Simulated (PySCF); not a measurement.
Vertical excitations of a molecule C₅H₆O from TDDFT-PBE/def2-SVPD (PySCF 2.14.0), as energy in eV (oscillator strength): 4.57 (0.014), 5.62 (0.007), 5.84 (0.004), 6.16 (0.015), 6.27 (0.025), 6.40 (0.047), 6.70 (0.021), 6.82 (0.018), 6.99 (0.202), 7.12 (0.005). Lowest triplet (TDA): 3.94 eV. The structure is a stationary point at ωB97X-D3(BJ)/def2-SVP. The values are those of a single conformer.

Task: Pick the molecule that these values belong to.
(A) C=C=COC=C
(B) C=C1COC1=C
(C) C=C[C@H]1C=CO1
(D) C#CC1COC1

Result: C, C=C[C@H]1C=CO1
